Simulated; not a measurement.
Bk II, configuration [Rn] 5f8.5 7s1.5 (fractional occupations, a model configuration).

All-electron calculation, scalar-relativistic Kohn-Sham, PBE, spin-unpolarised, spherical densities, finite nucleus; Fermi nuclear charge, rms radius 5.82 fm (estimated from 0.836 A^(1/3) + 0.57 fm). Program: a radial shooting solver on a logarithmic mesh with Libxc functionals.

Energy parts (eV):
total: -872066.30
kinetic: 1048746.15
electron-nucleus: -2228013.23
Hartree: 321336.89
exchange-correlation: -14136.11

Orbitals (lengths in bohr, moments of r in powers of bohr; <r^-3> diverges for s and p1/2; r(max) is where P^2 peaks; r(90%) holds 90 % of the orbital's charge):
\begin{tabular}{lrrrrr}
orbital & occ. & eigenvalue (eV) & r(max) & <r^-3> & r(90%) \\ \hline
1s & 2 & -132067.8 & 0.007360 & - & 0.0235 \\
2s & 2 & -25216.63 & 0.04444 & - & 0.0828 \\
2p & 6 & -20550.22 & 0.03857 & 59690 & 0.0819 \\
3s & 2 & -6481.149 & 0.1262 & - & 0.201 \\
3p & 6 & -5201.392 & 0.1303 & 14780 & 0.212 \\
3d & 10 & -4177.704 & 0.1068 & 1561 & 0.200 \\
4s & 2 & -1708.105 & 0.2803 & - & 0.420 \\
4p & 6 & -1290.810 & 0.3021 & 3998 & 0.460 \\
4d & 10 & -901.2293 & 0.3047 & 389.0 & 0.487 \\
4f & 14 & -499.8091 & 0.2619 & 88.89 & 0.495 \\
5s & 2 & -394.4014 & 0.5743 & - & 0.847 \\
5p & 6 & -262.0485 & 0.6407 & 1003 & 0.965 \\
5d & 10 & -130.9940 & 0.7171 & 81.28 & 1.15 \\
6s & 2 & -63.2701 & 1.209 & - & 1.88 \\
6p & 6 & -32.2933 & 1.462 & 153.7 & 2.41 \\
5f & 8.5 & -12.6970 & 0.8933 & 9.099 & 1.94 \\
7s & 1.5 & -9.9333 & 3.091 & - & 5.10 \\
\end{tabular}

The highest occupied level is 7s at -9.933 eV. Summed over all electrons, <r^2> = 73.97 bohr^2, which gives a Langevin (diamagnetic) susceptibility term of -58.6 x 10^-6 cm^3/mol. The density falls to 0.001 e/bohr^3 at r = 4.64 bohr.

Run time: the run behind this took 0.18 s of wall time on one thread (processor not recorded).
